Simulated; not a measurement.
Task: Coherent X-ray form factor from a spherical all-electron density. All-electron calculation, scalar-relativistic Kohn-Sham, SCAN, spin-polarised, spherical densities, finite nucleus; meta-GGA in the generalised Kohn-Sham scheme; Fermi nuclear charge, rms radius of each element as measured or else 0.836 A^(1/3) + 0.57 fm. Program: a radial shooting solver on a logarithmic mesh with Libxc functionals.

| sin(theta)/lambda (1/angstrom) | f0 (electrons) |
|---|---|
| 0.05 | 54.937 |
| 0.1 | 54.748 |
| 0.15 | 54.436 |
| 0.2 | 54.003 |
| 0.25 | 53.454 |
| 0.3 | 52.794 |
| 0.4 | 51.168 |
| 0.5 | 49.185 |
| 0.6 | 46.917 |
| 0.8 | 41.830 |
| 1 | 36.513 |
| 1.25 | 30.296 |
| 1.5 | 25.117 |
| 2 | 18.336 |

The species is in the configuration that NIST lists as its ground one. Which atom or ion scatters so?

Result: The americium ion Am40+, [Kr] 4d10 4f9. Extrapolating in s^2 from the first two rows gives f0(0) = 55.0, near the electron count 55; among species with that count, the fall with angle is slower the higher Z, and the table is that of Z = 95.

The calculation behind this took 0.18 s on one thread (processor not recorded).
